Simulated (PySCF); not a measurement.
## Polonium: a sound run and one with changed settings

Sound run: Po [Xe] 4f14 5d10 6s2 6p4, Po⁺ [Xe] 4f14 5d10 6s2 6p3. Calculation: PySCF 2.14, in def2-TZVP with the def2 core potential (60 electrons) (6s5p3d2f, 50 functions); a scalar-relativistic core potential. The sound run starts from symmetry-adapted Hartree-Fock orbitals and uses a fine grid where one is needed.

Changed run: 26 angular points. This setting is unsound on purpose.

| species | method | sound run (hartree) | changed run (hartree) | converged |
| --- | --- | --- | --- | --- |
| Po | UHF | -236.72576 | -236.72576 | yes |
| Po | TPSS | -237.71479 | -237.71473 | yes |
| Po | M06-L | -237.90698 | -237.90827 | yes |
| Po⁺ | UHF | -236.45900 | -236.45900 | yes |
| Po⁺ | TPSS | -237.41056 | -237.41056 | yes |
| Po⁺ | M06-L | -237.60192 | -237.60192 | yes |

Ionisation energy of Po:

```csv
method,sound run (eV),changed run (eV)
UHF,7.259,7.259
TPSS,8.278,8.277
M06-L,8.301,8.336
```

A coarse angular grid integrates products of high-l functions wrongly, so density functionals can shift, and the SCF can exploit the error; Hartree-Fock and MP2 need no grid.

For comparison, NIST gives 8.418 eV between the lowest levels.

Time and hardware: 16 of the runs behind this (PySCF) took 0.07 to 3.5 s of wall time each (median 0.29 s), on one thread of Arm Neoverse N1. The hosts were shared with other jobs. Work shared with other runs, such as the integrals, isn't counted.
